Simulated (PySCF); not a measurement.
SiH₂Cl₂, SMILES Cl[SiH2]Cl. Atoms are numbered in the order given.

```xyz
5

Si     0.0000     0.0000     0.7664
Cl     1.6824     0.0000    -0.4085
Cl    -1.6824     0.0000    -0.4085
H      0.0000    -1.2244     1.5799
H      0.0000     1.2244     1.5799
```

Geometry optimised at B3LYP-D3(BJ)/def2-TZVP. The isomer is the one that the SMILES or the coordinates give; other isomers of the formula were not compared.

These are PBE/def2-TZVPD (PySCF) values and carry that method's errors.

Mulliken values depend strongly on the basis, most of all with diffuse functions as here. ESP charges are fitted to the potential on shells at 1.4 to 2.0 van der Waals radii. Atomic charges (e):

```json
[
 {"atom": "Si1", "ESP fit": "0.03", "meta-Löwdin": "[?]", "Mulliken": "0.51", "IAO": "0.81"},
 {"atom": "Cl2", "ESP fit": "-0.07", "meta-Löwdin": "[?]", "Mulliken": "-0.22", "IAO": "-0.29"},
 {"atom": "Cl3", "ESP fit": "-0.07", "meta-Löwdin": "[?]", "Mulliken": "-0.22", "IAO": "-0.29"},
 {"atom": "H4", "ESP fit": "0.05", "meta-Löwdin": "[?]", "Mulliken": "-0.04", "IAO": "-0.11"},
 {"atom": "H5", "ESP fit": "0.05", "meta-Löwdin": "[?]", "Mulliken": "-0.04", "IAO": "-0.11"}
]
```

Question: Complete the blanks. (Estimate from the structure and the level; the computed values follow.)

Answer: 
- Si1, meta-Löwdin: 0.69
- Cl2, meta-Löwdin: -0.26
- Cl3, meta-Löwdin: -0.26
- H4, meta-Löwdin: -0.08
- H5, meta-Löwdin: -0.08
